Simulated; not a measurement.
Reactions of FH3OSSi (`O[SiH](F)S`).

Gas-phase electronic energies from the program, PBE0-D4/def2-TZVP geometries. CCSD(T)/CBS is the MP2 limit (def2-TZVPP, def2-QZVPP) plus CCSD(T) − MP2 in def2-TZVPP, frozen cores. This one scheme is used for every species, atoms too. DFT in def2-TZVPP. Open shells (•) are unrestricted, without spin–orbit coupling. Spin–orbit coupling would lower the free atoms: a little for F, O, S, Si. Bonds to Ge are less sure, by a few kJ/mol each and by 10 to 20 or more in all where they break to atoms, as the def2 sets lack core-valence functions. Scalar relativity is left out up to krypton. Each species was taken in one conformer, which may not be the lowest. Close contacts that the SMILES don't draw, and that count in the energies: S···Al 2.53 Å in `F[SiH]([AlH2])S`.

| reaction | ωB97M-V (kcal/mol) |
| --- | --- |
| `O[SiH](F)S` + NH₃ → `N[SiH](O)S` + H–F | 21.3 |
| `O[SiH](F)S` + `[AlH3]` → `F[SiH]([AlH2])S` + H₂O | 27.6 |
| `O[SiH](F)S` + NH₃ → `N[SiH](F)S` + H₂O | 9.7 |
| `O[SiH](F)S` + PH₃ → `O[SiH](P)S` + H–F | 32.5 |
| `O[SiH](F)S` → H• + `O[SiH](F)[S]`• | 95.4 |
| `O[SiH](F)S` → F• + 3 H• + O• + S• + Si• | 613.4 |
| `O[SiH](F)S` + `S[SiH2]Cl` → `O[SiH](F)S[SiH2]Cl` + H₂S | -1.6 |
| `O[SiH](F)S` + `[OH][GeH3]` → `O[SiH](F)[O][GeH3]` + H₂S | -18.0 |
| `O[SiH](F)S` → `[OH]`• + `F[SiH]S`• | 136.3 |
| `O[SiH](F)S` + `N[SiH](O)Cl` → `O[Si@H](F)N[Si@H](O)Cl` + H₂S | -5.5 |

Problem. Give the CCSD(T)/CBS values in the same order. (Best estimate.)

Solution. The calculation gave: 20.6, 26.8, 9.3, 30.6, 96.0, 614.6, -1.7, -18.4, 137.3, -5.5 kcal/mol.

Largest T1 diagnostic: 0.015, for `F[SiH]S`•.

Wall-clock times of runs on species here (2 to 12 atoms): PBE0-D4/def2-TZVPP single point (20 runs), 0.15 to 12 s each on 2 to 4 threads, plus one NVIDIA H100 GPU for 2 of the runs; PBE0-D4/def2-TZVP vibrational analysis (18 runs), 0.8 s to 2.9 min each on 2 to 4 threads. They ran on various AMD EPYC, Arm Neoverse and Intel Xeon processors (where recorded). Some hosts and some GPUs were shared, and the program was a development build.
